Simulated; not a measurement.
Q: The mean radii <r> (bohr) of the occupied orbitals of an atom or ion are listed with their occupations. All-electron calculation, Dirac Kohn-Sham, PBE, spin-unpolarised, spherical densities, finite nucleus; Fermi nuclear charge, rms radius of each element as measured or else 0.836 A^(1/3) + 0.57 fm. Program: a radial shooting solver on a logarithmic mesh with Libxc functionals.

| orbital | occ. | <r> |
|---|---|---|
| 1s1/2 | 2 | 0.01411 |
| 2s1/2 | 2 | 0.05847 |
| 2p1/2 | 2 | 0.04746 |
| 2p3/2 | 4 | 0.05741 |
| 3s1/2 | 2 | 0.1521 |
| 3p1/2 | 2 | 0.1430 |
| 3p3/2 | 4 | 0.1610 |
| 3d3/2 | 4 | 0.1390 |
| 3d5/2 | 6 | 0.1443 |
| 4s1/2 | 2 | 0.3316 |
| 4p1/2 | 2 | 0.3303 |
| 4p3/2 | 4 | 0.3663 |
| 4d3/2 | 4 | 0.3643 |
| 4d5/2 | 6 | 0.3752 |
| 4f5/2 | 6 | 0.3676 |
| 4f7/2 | 8 | 0.3731 |
| 5s1/2 | 2 | 0.6982 |
| 5p1/2 | 2 | 0.7286 |
| 5p3/2 | 4 | 0.8073 |
| 5d3/2 | 4 | 0.9124 |
| 5d5/2 | 6 | 0.9405 |
| 6s1/2 | 2 | 1.520 |
| 6p1/2 | 2 | 1.677 |
| 6p3/2 | 4 | 1.864 |

Name the element and its charge. Open shells, if any, fill j = l - 1/2 first.

A: Z = 90, thorium, charge +4: Th4+ in [Rn]. The 1s radius gives Z: for a bare nucleus <r> = (2 gamma + 1)/(2Z) with gamma = sqrt(1 - (Z/c)^2), 0.01393 bohr for Z = 90, and screening makes it slightly larger (0.01411 here). The occupations add up to 86, and the charge is Z minus that.

Timing: the calculation behind this needed 0.21 s of wall time on one thread of Arm Neoverse N1. The host was shared with other jobs.
